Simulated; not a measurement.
Reactions of BH9Si3, SMILES `B[SiH2][SiH2][SiH3]`.

Program: an electronic-structure code. Geometries: PBE0-D4/def2-TZVP. ΔE: electronic, gas phase. CBS: MP2 limit from def2 TZ/QZ plus the TZ coupled-cluster correction, frozen cores. This one scheme is used for every species. DFT in def2-TZVPP. B3LYP here is the variant with VWN-RPA as its local correlation; programs differ in this. Elements past krypton have def2 core potentials. For Ga, Ge, I, Sn outer-core shells are correlated without core-valence functions, which leaves a few kJ/mol of doubt a bond. Scalar relativity is left out up to krypton. Each species was taken in one conformer, which may not be the lowest. Close contacts that the SMILES don't draw, and that count in the energies: Cl···B 2.28 Å in `B[SiH2][SiH2]Cl`; F···B 1.84 Å in `B[SiH2][SiH2]CF`.

```
                                                                            reaction  B3LYP-D4 (eV)  CCSD(T)/CBS(def2) (eV)
     `B[SiH2][SiH2][SiH3]` + `[SiH3]C(Cl)I` → `[SiH3]C([SiH3])I` + `B[SiH2][SiH2]Cl`          -1.55                   -1.67
                   `B[SiH2][SiH2][SiH3]` + `CBSCF` → `B[SiH2][SiH2]CF` + `CBS[SiH3]`          -0.69                   -0.75
             `B[SiH2][SiH2][SiH3]` + `O[SiH2]F` → `B[SiH2]O[SiH2]F` + `[SiH3][SiH3]`          -0.89                   -0.86
        `B[SiH2][SiH2][SiH3]` + `[NH2][SnH3]` → `[SiH3][NH][SnH3]` + `B[SiH2][SiH3]`          -0.49                   -0.52
          `B[SiH2][SiH2][SiH3]` + `[OH][GeH3]` → `[SiH3][O][GeH3]` + `B[SiH2][SiH3]`          -0.96                   -0.96
         `B[SiH2][SiH2][SiH3]` + `F[SiH](F)S` → `B[SiH2][SiH3]` + `F[SiH](F)S[SiH3]`          -0.54                   -0.56
 `B[SiH2][SiH2][SiH3]` + `BO[SiH2][GeH3]` → `[SiH3][SiH2][SiH2][GeH3]` + `BO[SiH2]B`          -0.01                   -0.01
               `B[SiH2][SiH2][SiH3]` + `N[SiH3]` → `BN[SiH3]` + `[SiH3][SiH2][SiH3]`          -1.64                   -1.60
         `B[SiH2][SiH2][SiH3]` + `C=C[SiH3]` → `[SiH3]/C=C/[SiH3]` + `B[SiH2][SiH3]`           0.10                    0.10
`B[SiH2][SiH2][SiH3]` + `[SiH3][GaH][SH]` → `[SiH3][S][GaH][SiH3]` + `B[SiH2][SiH3]`          -0.50                   -0.54
```

Largest T1 diagnostic: 0.014, for `B[SiH2][SiH2][SiH3]`.

Wall-clock times of runs on species here (6 to 14 atoms): PBE0-D4/def2-TZVPP single point (27 runs), 0.4 to 5.5 s each on 2 to 8 threads; B3LYP-D4/def2-TZVPP single point (27 runs), 0.55 to 8.5 s each on 2 to 8 threads; CCSD(T)/def2-TZVPP single point (27 runs), 2.5 s to 7.6 min each on 2 to 8 threads, plus one NVIDIA H100 GPU for one of the runs; PBE0-D4/def2-TZVP vibrational analysis (21 runs), 11 s to 3.9 min each on 2 to 8 threads, plus one NVIDIA H100 GPU for one of the runs. They ran on various AMD EPYC, Arm Neoverse and Intel Xeon processors (where recorded). Some hosts and some GPUs were shared, so the times are rough. The program was a development build.
